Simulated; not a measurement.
# Reading a saddle point

A first-order saddle point of C2H7BClN, singlet, PBE0-D4/def2-TZVP, with one imaginary mode of 972i cm⁻¹:

```json
{"atom": "B1", "x (Å)": "0.2785", "y (Å)": "0.0145", "z (Å)": "-1.1962"}
{"atom": "Cl2", "x (Å)": "2.5975", "y (Å)": "0.6109", "z (Å)": "-0.9893"}
{"atom": "N3", "x (Å)": "-0.3643", "y (Å)": "-0.3169", "z (Å)": "-0.0593"}
{"atom": "C4", "x (Å)": "-0.7785", "y (Å)": "-1.2352", "z (Å)": "0.9481"}
{"atom": "C5", "x (Å)": "-0.1145", "y (Å)": "1.1070", "z (Å)": "0.0190"}
{"atom": "H6", "x (Å)": "1.1765", "y (Å)": "1.1998", "z (Å)": "-0.6993"}
{"atom": "H7", "x (Å)": "0.3054", "y (Å)": "-0.1176", "z (Å)": "-2.3666"}
{"atom": "H8", "x (Å)": "-0.0867", "y (Å)": "-1.2257", "z (Å)": "1.7978"}
{"atom": "H9", "x (Å)": "-1.7787", "y (Å)": "-0.9857", "z (Å)": "1.3135"}
{"atom": "H10", "x (Å)": "-0.8014", "y (Å)": "-2.2408", "z (Å)": "0.5281"}
{"atom": "H11", "x (Å)": "0.5281", "y (Å)": "1.4176", "z (Å)": "0.8482"}
{"atom": "H12", "x (Å)": "-0.9620", "y (Å)": "1.7722", "z (Å)": "-0.1441"}
```

Basis: def2-TZVPP and def2-QZVPP; cores frozen in the correlated methods. Extrapolation: Hartree–Fock as exp(−7.88 √X), correlation as X^−2.97.

(1) Which contacts change along the imaginary mode, and what lies on either side? (Judge from chemistry; the calculation decides.)

(2) Which side is lower, and how far does the saddle lie above each? (Judge from chemistry; the value comes from the calculation.)

No T1 diagnostic of these runs exceeds 0.013.

## Answers

(1) The calculation gives: The step is C₂H₇BClN ([CH3][N]([CH3])[BH][Cl]) → C₂H₆BN ([CH3][N]1[BH][CH2]1) + HCl, with the molecules in contact on both sides. Shortening one way: B1–C5, Cl2–H6; lengthening the same way: B1–Cl2, C5–H6.
```tsv
pair	one side (Å)	saddle (Å)	other side (Å)
B1–C5	2.46	1.68	1.58
Cl2–H6	4.31	1.57	1.30
B1–Cl2	1.77	2.40	3.63
C5–H6	1.09	1.48	2.19
```

(2) Computed: The side with B1–Cl2, C5–H6 short is lower by 281.0 kJ/mol; the saddle lies 363.4 kJ/mol above it and 82.4 kJ/mol above the other (CCSD(T) at an estimated basis limit (MP2 extrapolated from triple and quadruple zeta, plus CCSD(T) − MP2 in triple zeta); electronic energies).

Labels in which every atom is bracketed show which atoms are joined, not bond orders.

For scale, one of the runs: CCSD(T)/def2-TZVPP, 264 basis functions, launched by `dft run in.yaml --threads 8 --pin off --events-out ev --progress --plain --max-ram 19148MiB`. Hardware: 8 CPU threads of an Arm Neoverse V2, shared host. Wall time 71 s; peak host memory 6.6 GiB.
